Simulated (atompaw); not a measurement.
# Scattering properties, PAW (atompaw) potential for Pb (Z = 82)

```json
{"Element": "Pb", "Generator": "atompaw 4.2.0.5", "Type": "PAW", "Functional": "PBEsol", "Relativity": "scalar-relativistic", "Frozen core": "[Xe] 4f14", "Valence charge": "14", "Reference configuration": "5d10 6s2 6p1.5 (charge +0.5)", "Partial waves": "6s (bound): rc 2.05 bohr; 6s channel at 2.3 Ry: rc 2.05 bohr; 6p (bound): rc 2.05 bohr; 6p channel at -0.05 Ry: rc 2.05 bohr; 5d (bound): rc 2.05 bohr; 5d channel at -1.45 Ry: rc 1.75 bohr", "Local potential": "bessel scheme, radius 1.60 bohr", "Core correction": "smooth core density matched at 1.20 bohr", "Augmentation charge": "sinc compensation charge, radius 1.85 bohr; PAW radius 2.05 bohr; waves and projectors: custom rrkj vanderbiltortho"}
```

The phase is arctan(r·u′/u) with u = r·R(r), unwrapped; energies in Ry, scanned from -4 to 5 Ry. A pole is an energy at which the radial function vanishes at the test radius. The pseudo phase is shifted by a multiple of π to meet the all-electron one at the reference energy, and phase errors are pseudo minus all-electron; the curves can meet again beyond the range given. Levels narrower than the energy grid can be missing from the lists of poles.

Q: For each channel, where are the poles, and over which energies does the pseudopotential scatter like the atom?

A:

| channel | radius (bohr) | reference energy (Ry) | poles, all-electron | poles, pseudo | unbroken range about the reference energy with phases within 0.05 rad | phase error 1 Ry above the reference energy (rad) |
| --- | --- | --- | --- | --- | --- | --- |
| s | 2.05 | -1.14 | 2.88 | 2.88 | below 4.9 | -0.000 |
| p | 2.05 | -0.48 | none | -1.81 | above -1.8 | +0.001 |
| d | 2.05 | -1.82 | -1.19 | -1.19 | below 3.2 | -0.000 |

Note: ghost state, extra bound levels that the all-electron valence spectrum of the same l lacks: p at -25.0 eV. A true bound ghost makes a file unfit for plane-wave use.

Phases in the s channel:

```json
{"E (Ry)": "-4.00", "all-electron": "1.210", "pseudo": "1.209"}
{"E (Ry)": "-3.76", "all-electron": "1.186", "pseudo": "1.185"}
{"E (Ry)": "-3.52", "all-electron": "1.159", "pseudo": "1.157"}
{"E (Ry)": "-3.28", "all-electron": "1.125", "pseudo": "1.124"}
{"E (Ry)": "-3.04", "all-electron": "1.084", "pseudo": "1.083"}
{"E (Ry)": "-2.80", "all-electron": "1.033", "pseudo": "1.032"}
{"E (Ry)": "-2.56", "all-electron": "0.967", "pseudo": "0.966"}
{"E (Ry)": "-2.32", "all-electron": "0.879", "pseudo": "0.879"}
{"E (Ry)": "-2.08", "all-electron": "0.761", "pseudo": "0.760"}
{"E (Ry)": "-1.84", "all-electron": "0.596", "pseudo": "0.596"}
{"E (Ry)": "-1.60", "all-electron": "0.366", "pseudo": "0.366"}
{"E (Ry)": "-1.36", "all-electron": "0.064", "pseudo": "0.064"}
{"E (Ry)": "-1.12", "all-electron": "-0.276", "pseudo": "-0.277"}
{"E (Ry)": "-0.88", "all-electron": "-0.587", "pseudo": "-0.587"}
{"E (Ry)": "-0.64", "all-electron": "-0.827", "pseudo": "-0.827"}
{"E (Ry)": "-0.40", "all-electron": "-1.000", "pseudo": "-1.000"}
{"E (Ry)": "-0.16", "all-electron": "-1.125", "pseudo": "-1.125"}
{"E (Ry)": "0.08", "all-electron": "-1.216", "pseudo": "-1.216"}
{"E (Ry)": "0.32", "all-electron": "-1.285", "pseudo": "-1.285"}
{"E (Ry)": "0.56", "all-electron": "-1.339", "pseudo": "-1.339"}
{"E (Ry)": "0.80", "all-electron": "-1.382", "pseudo": "-1.382"}
{"E (Ry)": "1.04", "all-electron": "-1.418", "pseudo": "-1.418"}
{"E (Ry)": "1.28", "all-electron": "-1.447", "pseudo": "-1.447"}
{"E (Ry)": "1.52", "all-electron": "-1.473", "pseudo": "-1.473"}
{"E (Ry)": "1.76", "all-electron": "-1.495", "pseudo": "-1.495"}
{"E (Ry)": "2.00", "all-electron": "-1.514", "pseudo": "-1.514"}
{"E (Ry)": "2.24", "all-electron": "-1.532", "pseudo": "-1.532"}
{"E (Ry)": "2.48", "all-electron": "-1.547", "pseudo": "-1.547"}
{"E (Ry)": "2.72", "all-electron": "-1.562", "pseudo": "-1.562"}
{"E (Ry)": "2.96", "all-electron": "-1.575", "pseudo": "-1.575"}
{"E (Ry)": "3.20", "all-electron": "-1.588", "pseudo": "-1.588"}
{"E (Ry)": "3.44", "all-electron": "-1.600", "pseudo": "-1.600"}
{"E (Ry)": "3.68", "all-electron": "-1.611", "pseudo": "-1.612"}
{"E (Ry)": "3.92", "all-electron": "-1.622", "pseudo": "-1.623"}
{"E (Ry)": "4.16", "all-electron": "-1.633", "pseudo": "-1.635"}
{"E (Ry)": "4.40", "all-electron": "-1.644", "pseudo": "-1.646"}
{"E (Ry)": "4.64", "all-electron": "-1.655", "pseudo": "-1.659"}
{"E (Ry)": "4.88", "all-electron": "-1.666", "pseudo": "-1.681"}
```

Run time: the atompaw run behind this needed 19 s of wall time on one thread (processor not recorded).
